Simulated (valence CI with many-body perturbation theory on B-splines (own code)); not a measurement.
E1 line list for Ac LXXV

Method: valence CI with perturbative core correlation (CI+MBPT): five valence electrons over a frozen Dirac-Fock core [Ne], radial functions for each j: 11 s, 11 p, 10 d, 8 f, 5 g, 2 h, with the one-electron correlation potential Σ1 (screened to all orders), the two-electron term Σ2, the three-electron term Σ3, Breit, model QED; selected single and double excitations, second order for the rest, scaled by the run's own slope (own B-spline code, finite nucleus).

The last digits are not significant, and no measured levels were compared; by estimate large intervals hold to a few tenths of a per cent, small ones and those within an open d or f shell to about a per cent. Among the levels kept, up to 3300 cm⁻¹ of a level comes from second order outside the variational space, and about a tenth of that is noise between levels of different J, which matters for small intervals.

Lines 51 to 100 of 586 in falling wavelength, among levels below 195.80 Ry, chosen from the strongest by gf and those to the six lowest levels. Wavelengths and rates use the calculated energies. Electric multipoles are in the length gauge, E1 and E2 with the static RPA response of the core. Weak lines are less certain than strong ones. Lines between different terms over intervals too small for the method are left out, as are lines whose strength nearly cancels. The highest levels of a list are the least certain.

Levels are named by their leading jj configuration (3d3/2^4 stands for four electrons in 3d with j = 3/2), which in mixed levels can hold well under half, so a name can repeat and another be missing. Letters in brackets count levels of one name in rising energy.

| λ vac (Å) | Upper | Lower | A (s⁻¹) | S (a.u.) with core polarisation | S without |
| --- | --- | --- | --- | --- | --- |
| 47.61 | (3s 3p1/2^2 3p3/2 3d5/2) J=5/2 [b] | (3s^2 3p1/2 3p3/2 3d5/2) J=5/2 [b] | 2.77e+10 | 8.84e-03 | 8.95e-03 |
| 47.49 | (3s 3p1/2^2 3d5/2^2) J=7/2 | (3s^2 3p1/2 3d5/2^2) J=7/2 | 2.70e+10 | 1.14e-02 | 1.16e-02 |
| 47.39 | (3s 3p1/2 3p3/2^3) J=3/2 [b] | (3s^2 3p3/2^3) J=3/2 | 4.27e+10 | 8.98e-03 | 9.10e-03 |
| 46.66 | (3s 3p1/2^2 3d3/2 3d5/2) J=5/2 [b] | (3s^2 3p1/2 3d3/2 3d5/2) J=7/2 [a] | 3.27e+10 | 9.83e-03 | 9.96e-03 |
| 46.60 | (3p1/2^2 3p3/2^2 3d3/2) J=5/2 | (3s 3p1/2 3p3/2^2 3d3/2) J=7/2 [b] | 4.34e+10 | 1.30e-02 | 1.32e-02 |
| 46.45 | (3s 3p1/2^2 3p3/2 3d3/2) J=5/2 [b] | (3s^2 3p1/2 3p3/2 3d3/2) J=7/2 | 7.38e+10 | 2.19e-02 | 2.22e-02 |
| 46.23 | (3s 3p1/2 3p3/2^2 3d5/2) J=7/2 [c] | (3s^2 3p3/2^2 3d5/2) J=9/2 | 5.45e+10 | 2.13e-02 | 2.15e-02 |
| 46.18 | (3s 3p1/2 3p3/2^2 3d5/2) J=9/2 [c] | (3s^2 3p3/2^2 3d5/2) J=9/2 | 4.69e+10 | 2.28e-02 | 2.31e-02 |
| 45.92 | (3s 3p1/2^2 3p3/2^2) J=3/2 | (3s^2 3p1/2 3p3/2^2) J=3/2 | 2.86e+10 | 5.47e-03 | 5.54e-03 |
| 45.89 | (3s 3p1/2^2 3d3/2 3d5/2) J=3/2 [b] | (3s^2 3p1/2 3d3/2 3d5/2) J=5/2 [a] | 4.58e+10 | 8.74e-03 | 8.85e-03 |
| 45.78 | (3p1/2^2 3p3/2^3) J=3/2 | (3s 3p1/2 3p3/2^3) J=5/2 | 1.08e+11 | 2.05e-02 | 2.08e-02 |
| 45.71 | (3s 3p1/2^2 3p3/2 3d5/2) J=7/2 [b] | (3s^2 3p1/2 3p3/2 3d5/2) J=9/2 | 6.46e+10 | 2.44e-02 | 2.47e-02 |
| 45.52 | (3s 3p1/2 3p3/2 3d3/2^2) J=5/2 [e] | (3s^2 3p3/2 3d3/2^2) J=7/2 | 5.58e+10 | 1.56e-02 | 1.58e-02 |
| 45.38 | (3s^2 3p1/2 3p3/2 3d3/2) J=5/2 [a] | (3s^2 3p1/2 3p3/2^2) J=5/2 | 1.32e+10 | 3.66e-03 | 3.70e-03 |
| 45.36 | (3s 3p1/2 3p3/2 3d3/2^2) J=5/2 [a] | (3s 3p1/2 3p3/2^2 3d3/2) J=7/2 [a] | 4.30e+10 | 1.19e-02 | 1.20e-02 |
| 45.32 | (3s 3p1/2 3p3/2^2 3d3/2) J=5/2 [e] | (3s^2 3p3/2^2 3d3/2) J=7/2 | 6.52e+10 | 1.80e-02 | 1.82e-02 |
| 45.20 | (3s 3p1/2 3p3/2^2 3d5/2) J=5/2 [c] | (3s^2 3p3/2^2 3d5/2) J=7/2 | 3.83e+10 | 1.05e-02 | 1.06e-02 |
| 44.84 | (3s 3p1/2^2 3p3/2^2) J=1/2 | (3s^2 3p1/2 3p3/2^2) J=3/2 | 4.85e+08 | 4.32e-05 | 4.36e-05 |
| 44.35 | (3s 3p1/2^2 3d3/2^2) J=5/2 | (3s 3p1/2^2 3p3/2 3d3/2) J=3/2 [b] | 3.40e+10 | 8.77e-03 | 8.88e-03 |
| 44.33 | (3p1/2^2 3p3/2^2 3d3/2) J=7/2 | (3s 3p1/2 3p3/2^2 3d3/2) J=9/2 | 1.33e+11 | 4.57e-02 | 4.63e-02 |
| 44.32 | (3s^2 3p1/2 3p3/2 3d3/2) J=3/2 [a] | (3s^2 3p1/2 3p3/2^2) J=5/2 | 4.30e+10 | 7.38e-03 | 7.47e-03 |
| 43.62 | (3s 3p1/2^2 3p3/2 3d3/2) J=1/2 [b] | (3s^2 3p1/2 3p3/2 3d3/2) J=3/2 [a] | 9.58e+10 | 7.85e-03 | 7.95e-03 |
| 43.34 | (3p1/2^2 3p3/2^2 3d3/2) J=1/2 | (3p1/2^2 3p3/2^3) J=3/2 | 1.33e+11 | 1.07e-02 | 1.08e-02 |
| 43.22 | (3s 3p1/2^2 3p3/2 3d5/2) J=7/2 [b] | (3s^2 3p1/2 3p3/2 3d5/2) J=7/2 [a] | 3.10e+10 | 9.87e-03 | 1.00e-02 |
| 43.16 | (3s^2 3p1/2 3p3/2 3d3/2) J=5/2 [a] | (3s^2 3p1/2 3p3/2^2) J=3/2 | 3.72e+08 | 8.86e-05 | 8.99e-05 |
| 43.02 | (3s^2 3p1/2 3p3/2 3d3/2) J=7/2 | (3s^2 3p1/2 3p3/2^2) J=5/2 | 3.61e+09 | 1.13e-03 | 1.15e-03 |
| 42.50 | (3s^2 3p1/2^2 3d3/2) J=3/2 | (3s^2 3p1/2^2 3p3/2) J=3/2 | 2.05e+10 | 3.10e-03 | 3.13e-03 |
| 42.42 | (3s^2 3p1/2 3p3/2 3d3/2) J=1/2 [a] | (3s^2 3p1/2 3p3/2^2) J=3/2 | 9.30e+09 | 7.01e-04 | 7.08e-04 |
| 42.19 | (3s^2 3p1/2 3p3/2 3d3/2) J=3/2 [a] | (3s^2 3p1/2 3p3/2^2) J=3/2 | 1.83e+08 | 2.71e-05 | 2.71e-05 |
| 40.76 | (3p1/2^2 3p3/2^2 3d3/2) J=5/2 | (3s 3p1/2 3p3/2^2 3d3/2) J=7/2 [a] | 4.82e+10 | 9.66e-03 | 9.79e-03 |
| 39.56 | (3s^2 3p1/2 3d3/2 3d5/2) J=9/2 | (3s^2 3p1/2 3p3/2 3d5/2) J=9/2 | 2.54e+10 | 7.77e-03 | 7.85e-03 |
| 38.25 | (3s^2 3p1/2 3p3/2 3d3/2) J=1/2 [b] | (3s^2 3p1/2 3p3/2^2) J=1/2 | 2.88e+09 | 1.59e-04 | 1.62e-04 |
| 37.83 | (3s^2 3p1/2 3p3/2 3d3/2) J=3/2 [b] | (3s^2 3p1/2 3p3/2^2) J=1/2 | 2.48e+09 | 2.65e-04 | 2.68e-04 |
| 37.82 | (3s^2 3p1/2 3p3/2 3d3/2) J=5/2 [b] | (3s^2 3p1/2 3p3/2^2) J=5/2 | 5.25e+09 | 8.41e-04 | 8.52e-04 |
| 36.64 | (3s 3p1/2^2 3d3/2 3d5/2) J=9/2 | (3s 3p1/2^2 3p3/2 3d5/2) J=9/2 | 3.02e+10 | 7.34e-03 | 7.41e-03 |
| 36.26 | (3s^2 3p1/2 3p3/2 3d3/2) J=5/2 [b] | (3s^2 3p1/2 3p3/2^2) J=3/2 | 8.83e+08 | 1.25e-04 | 1.26e-04 |
| 35.67 | (3s^2 3p1/2 3p3/2 3d3/2) J=3/2 [b] | (3s^2 3p1/2 3p3/2^2) J=5/2 | 6.87e+09 | 6.16e-04 | 6.26e-04 |
| 34.63 | (3s^2 3p1/2 3p3/2 3d3/2) J=1/2 [b] | (3s^2 3p1/2 3p3/2^2) J=3/2 | 1.44e+10 | 5.89e-04 | 5.95e-04 |
| 34.29 | (3s^2 3p1/2 3p3/2 3d3/2) J=3/2 [b] | (3s^2 3p1/2 3p3/2^2) J=3/2 | 6.85e+08 | 5.45e-05 | 5.57e-05 |
| 33.28 | (3s^2 3p1/2 3p3/2^2) J=5/2 | (3s^2 3p1/2^2 3d5/2) J=5/2 | 1.15e+08 | 1.26e-05 | 1.27e-05 |
| 30.07 | (3s 3p1/2^2 3d5/2^2) J=7/2 | (3s^2 3p1/2 3d3/2 3d5/2) J=5/2 [b] | 7.37e+10 | 7.91e-03 | 7.99e-03 |
| 26.84 | (3s^2 3p1/2 3p3/2 3d5/2) J=3/2 [a] | (3s^2 3p1/2 3p3/2^2) J=1/2 | 5.06e+09 | 1.93e-04 | 1.95e-04 |
| 26.83 | (3s 3p1/2^2 3d3/2 3d5/2) J=7/2 [b] | (3s^2 3p1/2 3d3/2^2) J=5/2 | 1.87e+11 | 1.43e-02 | 1.44e-02 |
| 26.70 | (3s^2 3p1/2 3p3/2 3d5/2) J=7/2 [a] | (3s^2 3p1/2 3p3/2^2) J=5/2 | 2.55e+09 | 1.92e-04 | 1.94e-04 |
| 26.37 | (3s 3p1/2^2 3d5/2^2) J=7/2 | (3s^2 3p1/2 3d3/2 3d5/2) J=5/2 [a] | 8.02e+10 | 5.81e-03 | 5.86e-03 |
| 26.21 | (3s 3p1/2^2 3d5/2^2) J=5/2 | (3s 3p1/2^2 3p3/2 3d5/2) J=3/2 [b] | 1.79e+11 | 9.55e-03 | 9.64e-03 |
| 26.07 | (3s 3p1/2^2 3d5/2^2) J=9/2 | (3s 3p1/2^2 3p3/2 3d5/2) J=7/2 [b] | 1.69e+11 | 1.48e-02 | 1.50e-02 |
| 25.96 | (3s^2 3p3/2^2 3d5/2) J=1/2 | (3s^2 3p3/2^3) J=3/2 | 3.06e+11 | 5.28e-03 | 5.33e-03 |
| 25.92 | (3s^2 3p1/2 3d5/2^2) J=3/2 | (3s^2 3p1/2 3p3/2 3d5/2) J=1/2 | 3.52e+11 | 1.21e-02 | 1.22e-02 |
| 25.76 | (3s 3p1/2^2 3p3/2 3d5/2) J=3/2 [a] | (3s 3p1/2^2 3p3/2^2) J=3/2 | 2.03e+11 | 6.85e-03 | 6.91e-03 |

Run time: the run behind this took 2.6 min of wall time on one thread of Intel Xeon Platinum 8488C (Sapphire Rapids). The host was shared with other jobs, which can slow a run.
